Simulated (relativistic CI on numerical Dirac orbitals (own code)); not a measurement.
# What each ingredient does to the levels of Es⁷⁴⁺

Base calculation: Dirac-Coulomb-Breit CI, orbitals from a KLI potential per configuration, QED by a radiative potential, unscaled Slater integrals.

CI space (outside the closed core [Ne]): 3s2 3p6 3d7, 3s2 3p5 3d8, 3s2 3p4 3d9, 3s 3p6 3d8, 3p6 3d9, 3s 3p5 3d9, 3s2 3p6 3d6 4s, 3s2 3p6 3d6 4p, 3s2 3p4 3d8 4s, 3s2 3p6 3d6 4d, 3s2 3p5 3d7 4s, 3s2 3p6 3d6 4f, 3s2 3p4 3d8 4p, 3s2 3p4 3d8 4d, 3s2 3p5 3d7 4p, 3s2 3p6 3d5 4s2, 3s 3p5 3d8 4s, 3s2 3p5 3d7 4d, 3s2 3p6 3d5 4s 4p, 3s 3p5 3d8 4p, 3s2 3p5 3d7 4f, 3s 3p6 3d7 4s, 3s2 3p6 3d6 5s, 3s2 3p6 3d5 4s 4d, 3s 3p5 3d8 4d, 3s2 3p5 3d6 4s2, 3s2 3p6 3d6 5p, 3p6 3d8 4s, 3s2 3p6 3d6 5d, 3s 3p6 3d7 4p, 3s2 3p6 3d6 5f, 3p6 3d8 4p, 3s 3p6 3d6 4s2, 3s2 3p5 3d7 5s. Levels of other configurations are missing.

The lowest level and the first level of each name with at least 55 % of one term (blank where a level has no safe partner in the second run):

```csv
Level,Base (eV),Shift (eV)
3s2 3p6 3d7 4F_9/2,0.00,0.00
3s2 3p6 3d7 4F_7/2,270.27,-0.16
3s2 3p6 3d7 2H_11/2,289.48,-0.01
3s2 3p6 3d7 2F_7/2,302.70,+0.05
3s2 3p6 3d7 2F_5/2,308.04,+0.01
3s2 3p6 3d7 2D_3/2,337.09,-0.16
3s2 3p6 3d7 4F_5/2,549.96,-0.27
3s2 3p5 3d8 4G°_11/2,780.49,-1.29
3s2 3p5 3d8 2D°_5/2,798.16,-0.52
3s2 3p5 3d8 4F°_9/2,807.65,-0.51
3s2 3p5 3d8 2P°_1/2,826.79,-0.24
3s2 3p5 3d8 2P°_3/2,849.26,+0.19
3s2 3p5 3d8 4G°_9/2,1061.45,-1.20
3s2 3p5 3d8 2H°_11/2,1089.50,-1.16
3s2 3p5 3d8 2G°_9/2,1119.49,-0.56
3s2 3p5 3d8 2F°_5/2,1138.73,+0.67
3s2 3p5 3d8 4D°_1/2,1374.32,+0.10
3s2 3p4 3d9 4F_9/2,1614.02,-0.30
3s2 3p4 3d9 2P_1/2,1628.92,+0.44
3s2 3p4 3d9 2D_5/2,1656.74,+0.14
3s2 3p4 3d9 4P_1/2,1920.00,+0.73
3s2 3p4 3d9 2D_3/2,1951.05,+0.58
```

At this charge energies of transitions that change n are usually good to better than 1 %, and those within a shell (Δn = 0) to a few per cent.

(1) One thing was changed in a second run, which moved the levels as shown. Which?
A. only the first 3 configurations
B. Breit term removed
C. QED terms removed

## Answers

(1) A. Only the first 3 configurations. With fewer configurations the levels that remain lose their mixing partners.

LS names give the leading component of a level, which can be under half, so a name can repeat, a term be missing and a line seem to break the LS rules.

Timing: of two timed runs behind this, the shorter took 0.18 s of wall time and the longer 19 s, on one thread (processor not recorded).
